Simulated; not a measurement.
Species: the europium ion Eu22+. Configuration: [Kr] 4d5.

Calculated with a radial shooting solver on a logarithmic mesh with Libxc functionals: scalar-relativistic Kohn-Sham, PBEsol, spin-unpolarised, spherical densities, point nucleus.

Energy parts (hartree):
part                       energy
total                 -10636.7500
kinetic                11411.1379
electron-nucleus      -24946.6526
Hartree                 3113.0130
exchange-correlation    -214.2483

Orbitals (lengths in bohr, moments of r in powers of bohr):
orbital,occ.,eigenvalue (hartree),<r>,<r^4>,<1/r>
1s,2,-1800.404,0.02232,1.226e-06,70.21
2s,2,-315.3684,0.09512,0.0001960,16.27
2p,6,-283.5839,0.08389,0.0001458,15.23
3s,2,-87.29740,0.2486,0.007480,5.991
3p,6,-77.40336,0.2467,0.007776,5.644
3d,10,-64.26991,0.2242,0.006140,5.359
4s,2,-33.77552,0.5328,0.1428,2.691
4p,6,-30.28091,0.5520,0.1690,2.525
4d,5,-25.45759,0.5673,0.2007,2.329

The highest occupied level is 4d at -692.74 eV. The density falls to 0.001 e/bohr^3 at r = 1.46 bohr.

Timing: the run behind this needed 0.14 s (wall time) on one thread (processor not recorded).
